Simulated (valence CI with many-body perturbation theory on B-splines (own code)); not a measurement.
Db73+: E2, M1 decay

Calculated by valence CI with perturbative core correlation (CI+MBPT): four valence electrons over a frozen Dirac-Fock core [Ar] 3d10, radial functions for each j: 11 s, 11 p, 10 d, 8 f, 5 g, 2 h, with the one-electron correlation potential Σ1 (screened to all orders), the two-electron term Σ2, the three-electron term Σ3, Breit, model QED; selected single and double excitations, second order for the rest, scaled by the run's own slope (own B-spline code, finite nucleus).

The last digits are not significant, and no measured levels were compared; by estimate large intervals hold to a few tenths of a per cent, small ones and those within an open d or f shell to about a per cent. Among the levels kept, up to 610 cm⁻¹ of a level comes from second order outside the variational space, and about a tenth of that is noise between levels of different J, which matters for small intervals.

Lines 1 to 18 of 18 in falling wavelength, among levels below 18796 × 10³ cm⁻¹, chosen from the decays that carry over 1 % of a level's rate. Wavelengths and rates use the calculated energies. Electric multipoles are in the length gauge, E1 and E2 with the static RPA response of the core. S is in atomic units (e²a₀⁴ for E2 and M2, e²a₀⁶ for E3), for M1 in squared Bohr magnetons. Weak lines are less certain than strong ones. Lines between different terms over intervals too small for the method are left out, as are lines whose strength nearly cancels. The highest levels of a list are the least certain.

Levels are named by their leading jj configuration (3d3/2^4 stands for four electrons in 3d with j = 3/2), which in mixed levels can hold well under half, so a name can repeat and another be missing. Letters in brackets count levels of one name in rising energy.

```
λ vac (nm)                           Upper                   Lower  Type   A (s⁻¹)  S (a.u.)
     2.014  (4s 4p1/2 4p3/2 4d5/2) J=4 [a]  (4s 4p1/2^2 4d5/2) J=3    M1  1.19e+09  3.26e+00
     1.945          (4s^2 4p3/2 4d5/2) J=4  (4s^2 4p1/2 4d5/2) J=3    M1  1.16e+09  2.85e+00
     1.945          (4s^2 4p3/2 4d5/2) J=4  (4s^2 4p1/2 4d5/2) J=3    E2  1.15e+08  2.57e-03
     1.939          (4s^2 4p3/2 4d5/2) J=4  (4s^2 4p1/2 4d5/2) J=2    E2  2.09e+08  4.60e-03
     1.919          (4s^2 4p1/2 4p3/2) J=1      (4s^2 4p1/2^2) J=0    M1  1.52e+09  1.19e+00
     1.904              (4s^2 4p3/2^2) J=2  (4s^2 4p1/2 4p3/2) J=2    M1  1.15e+09  1.47e+00
     1.904              (4s^2 4p3/2^2) J=2  (4s^2 4p1/2 4p3/2) J=2    E2  4.80e+08  5.36e-03
     1.900          (4s^2 4p1/2 4p3/2) J=2      (4s^2 4p1/2^2) J=0    E2  2.87e+08  3.17e-03
     1.885              (4s^2 4p3/2^2) J=2  (4s^2 4p1/2 4p3/2) J=1    M1  1.15e+09  1.43e+00
     1.885              (4s^2 4p3/2^2) J=2  (4s^2 4p1/2 4p3/2) J=1    E2  1.97e+08  2.09e-03
     1.860              (4s^2 4p3/2^2) J=0  (4s^2 4p1/2 4p3/2) J=2    E2  7.96e+08  1.58e-03
     1.842              (4s^2 4p3/2^2) J=0  (4s^2 4p1/2 4p3/2) J=1    M1  2.47e+09  5.71e-01
     1.125      (4s 4p1/2 4p3/2 4d3/2) J=4  (4s^2 4p1/2 4p3/2) J=2    E2  3.43e+09  4.97e-03
     1.116          (4s 4p1/2^2 4d3/2) J=2      (4s^2 4p1/2^2) J=0    E2  4.01e+09  3.10e-03
     1.113           (4p1/2^2 4d3/2^2) J=2  (4s 4p1/2^2 4d3/2) J=2    E2  8.36e+09  6.38e-03
     1.098           (4p1/2^2 4d3/2^2) J=0  (4s 4p1/2^2 4d3/2) J=2    E2  1.29e+10  1.84e-03
    0.9510              (4s^2 4p3/2^2) J=2      (4s^2 4p1/2^2) J=0    E2  2.28e+08  7.90e-05
    0.9197          (4s^2 4p1/2 4f5/2) J=2      (4s^2 4p1/2^2) J=0    E2  1.30e+10  3.82e-03
```

The run behind this needed 2.5 min of wall time on one thread of Arm Neoverse V1. The host was shared with other jobs.
